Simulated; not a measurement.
Reaction (redistribution): `C[O][Al]([OH])[O][SiH3]` + `F[SiH2]N[SiH](F)F` → `C[O][Al]([F])[O][SiH3]` + `O[SiH](F)N[SiH2]F`

Gas-phase electronic energies from the program, PBE0-D4/def2-TZVP geometries. CBS: MP2 limit from def2 TZ/QZ plus the TZ coupled-cluster correction, frozen cores. Functionals use def2-TZVPP. B3LYP here is the variant with VWN-RPA as its local correlation; programs differ in this. One conformer a species, not always the lowest.

```csv
level,ΔE (kJ/mol)
r2SCAN-D4,-3.1
B3LYP-D4,-3.1
PBE,-3.4
r2SCAN,-3.1
B3LYP,-2.6
CCSD(T)/def2-TZVPP,-3.4
MP2/def2-QZVPP,-4.6
SCS-MP2/def2-QZVPP,-4.1
```

**Question.** What does CCSD(T)/CBS give? (Estimate.)

**Answer.** The program gave: -4.7 kJ/mol. The listed levels differ from it by 1.6, 1.6, 1.3, 1.6, 2.1, 1.3, 0.1, 0.6 kJ/mol.

Largest T1 diagnostic among the species: 0.012.

CCSD(T)/CBS has its own doubt, a few kJ/mol and more with outer-core shells, so smaller differences from it don't rank the levels.

Wall-clock times of runs on species here: PBE0-D4/def2-TZVP vibrational analysis (2 runs), 93 s to 2.6 min each. They ran on 2 to 4 threads of AMD EPYC 7R13 or Arm Neoverse V1, plus one NVIDIA H100 GPU for one of the runs. Shared hosts and GPUs; development build.
